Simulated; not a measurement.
Values are calculated unless marked as measured or tabulated.
Question: These are the eigenvalues of the occupied orbitals of an atom or ion with whole-number occupations (eV). Code: a radial shooting solver on a logarithmic mesh with Libxc functionals. Model: Dirac Kohn-Sham, PBE, spin-unpolarised, spherical densities, finite nucleus; Fermi nuclear charge, rms radius of each element as measured or else 0.836 A^(1/3) + 0.57 fm.

orbital  eigenvalue
1s1/2     -186712.0
2s1/2     -37754.80
2p1/2     -36794.19
2p3/2     -26495.29
3s1/2     -10079.55
3p1/2     -9603.928
3p3/2     -7120.267
3d3/2     -6367.424
3d5/2     -5937.956
4s1/2     -2855.482
4p1/2     -2622.200
4p3/2     -1917.696
4d3/2     -1552.809
4d5/2     -1437.859
4f5/2     -958.7030
4f7/2     -925.0312
5s1/2     -726.9441
5p1/2     -623.1160
5p3/2     -423.3692
5d3/2     -271.6525
5d5/2     -243.2097
6s1/2     -124.7342
6p1/2      -88.0739
5f5/2      -65.5155
5f7/2      -59.6926
6p3/2      -48.1560
7s1/2       -8.3909
6d3/2       -8.1692
6d5/2       -5.4457

Which element is it, and in what charge state? The configuration may be excited. Open shells, if any, fill j = l - 1/2 first.

Answer: Z = 111, roentgenium, charge 0: Rg in [Rn] 5f14 6d10 7s1. The list shows which subshells hold electrons but not how many an open one holds; the 1s level, -6861.5 hartree, gives Z - s = 117.1 by -(Z - s)^2/2, which with screening and relativity narrows Z to a few neighbours, and the depths of the outer levels then fix element, charge and occupations together.

Time and hardware: the calculation behind this needed 0.2 s on one thread (processor not recorded).
